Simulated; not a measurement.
Input for the program: R-MP2/def2-TZVPPD on H5InO (SMILES O.[InH3]), atoms moved off the minimum. Elements past Kr take the def2 small-core potentials; no spin–orbit coupling. Files ending in .json are basis or fitting sets from the Basis Set Exchange. The run froze 10 orbitals, filled d shells among them.

Input:
```yaml
crystal:
  periodic: [false, false, false]
  atoms:
    - {symbol: In, position_ang: [-0.28443562, 0.10616716, -0.06890827]}
    - {symbol: H, position_ang: [-0.68553721, 0.53365222, 1.64208535]}
    - {symbol: H, position_ang: [0.22349318, 1.47386927, -0.86015142]}
    - {symbol: H, position_ang: [-0.90271506, -1.30023158, -0.91248030]}
    - {symbol: O, position_ang: [1.69185049, -0.77445797, 0.40952647]}
    - {symbol: H, position_ang: [2.57924752, -0.32949553, 0.02596250]}
    - {symbol: H, position_ang: [2.05480584, -1.61849998, 0.26123115]}
basis:
  gaussian:
    orbitals: def2-TZVPPD.json
magnetization: {spin_polarized: false}
correlation: {method: mp2, electrons: outside_noble_gas}
scf: {lower_state_search: off}
output: {forces: true}
```

The head of its log:

```
WARN dft: RAYON_NUM_THREADS=1 ignored (pool sized by the plan → 1); use --threads N
Functional definition: HF
these checks for a lower state are left out or cut short: starts, cluster_reference, orbital_swaps, neighbouring_geometries, increment
integrals: 0.25 GiB planned
1195 factors; integrals over basis functions are off by at most 9.7e-4 eV
mean field: 0.48 GiB planned
mean field evaluation 1: about -7262.5224 eV, gradient 3.1e1 eV
mean field evaluation 2: about -7262.5449 eV, gradient 3.1e1 eV
mean field evaluation 4: about -7264.4470 eV, gradient 2.5e0 eV
mean field evaluation 8: about -7264.4724 eV, gradient 1.6e-1 eV
mean field -7264.47251735 eV, -266.9644409762 hartree, gradient 1.2e-6 eV, S^2 0.000000; 0 other end points of the search recorded, 0 dependent functions left out
10 core orbitals not correlated, not the lowest: weight in the atoms' cores, before any rotation towards them, 0.975 or more for the frozen orbitals, at most 0.009 for the correlated occupied ones
reference -7264.47251735 eV, -266.9644409762 hartree; 7, 7 occupied and 164, 164 virtual orbitals, 1195 factors
densities: 0.46 GiB planned
```

Q: Give the final energy of this run.

A: -267.3226 hartree.
